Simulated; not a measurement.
Reactions of `[F][Al]([F])[Zn][O][SiH3]`.

Computed with an electronic-structure code on PBE0-D4/def2-TZVP structures; ΔE is electronic, products minus reactants. CBS: MP2 limit from def2 TZ/QZ plus the TZ coupled-cluster correction, frozen cores. This one scheme is used for every species. DFT in def2-TZVPP. For Se outer-core shells are correlated without core-valence functions, which leaves a few kJ/mol of doubt a bond. Scalar relativity is left out up to krypton. One conformer a species, not always the lowest. Close contacts that the SMILES don't draw, and that count in the energies: H···Al 1.92 Å in `B[S][Al]([F])[F]`; Al···F 1.99 Å in `[F][Al]([F])[S][AlH2]`.

```tsv
reaction	CCSD(T)/CBS(def2) (kJ/mol)
`[F][Al]([F])[Zn][O][SiH3]` + `C=CN(C)C` → `C[N](C)[Zn][O][SiH3]` + `C=[CH][Al]([F])[F]`	24
`[F][Al]([F])[Zn][O][SiH3]` + `BS` → `B[S][Al]([F])[F]` + `[SiH3][O][ZnH]`	-57
`[F][Al]([F])[Zn][O][SiH3]` + H₂ → `[SiH3][O][ZnH]` + `[F][AlH][F]`	30
`[F][Al]([F])[Zn][O][SiH3]` + HCl → `[SiH3][O][Zn][Cl]` + `[F][AlH][F]`	?
`[F][Al]([F])[Zn][O][SiH3]` + H–F → `[F][Zn][O][SiH3]` + `[F][AlH][F]`	?
`[F][Al]([F])[Zn][O][SiH3]` + `C=CCN` → `[NH2][Zn][O][SiH3]` + `C=C[CH2][Al]([F])[F]`	-40
`[F][Al]([F])[Zn][O][SiH3]` + H₂Se → `[F][Al]([F])[SeH]` + `[SiH3][O][ZnH]`	?
`[F][Al]([F])[Zn][O][SiH3]` + `CON` → `C[O][Zn][O][SiH3]` + `[NH2][Al]([F])[F]`	-278
`[F][Al]([F])[Zn][O][SiH3]` + `[AlH2][SH]` → `[F][Al]([F])[S][AlH2]` + `[SiH3][O][ZnH]`	-86
`[F][Al]([F])[Zn][O][SiH3]` + `C[SiH2]O[SiH3]` → `[SiH3][O][Zn][O][SiH3]` + `C[SiH2][Al]([F])[F]`	107
```

Task: Fill in the missing values. (Best estimate.)

Result: the program gave: `[F][Al]([F])[Zn][O][SiH3]` + HCl → `[SiH3][O][Zn][Cl]` + `[F][AlH][F]`: -73.3 kJ/mol; `[F][Al]([F])[Zn][O][SiH3]` + H–F → `[F][Zn][O][SiH3]` + `[F][AlH][F]`: -5.1 kJ/mol; `[F][Al]([F])[Zn][O][SiH3]` + H₂Se → `[F][Al]([F])[SeH]` + `[SiH3][O][ZnH]`: -66.5 kJ/mol.

Largest T1 diagnostic: 0.017, for `[F][Zn][O][SiH3]`.

Wall times of runs on species here (2 to 15 atoms): PBE0-D4/def2-TZVPP single point (26 runs), 0.05 to 6.5 s each on 2 to 4 threads, plus one NVIDIA H100 GPU for 4 of the runs; PBE0-D4/def2-TZVP vibrational analysis (25 runs), 0.15 s to 6.1 min each on 2 to 4 threads, plus one NVIDIA H100 GPU for 4 of the runs. They ran on various AMD EPYC, Arm Neoverse and Intel Xeon processors (where recorded). Some hosts and some GPUs were shared, so the times are rough. The program was a development build.
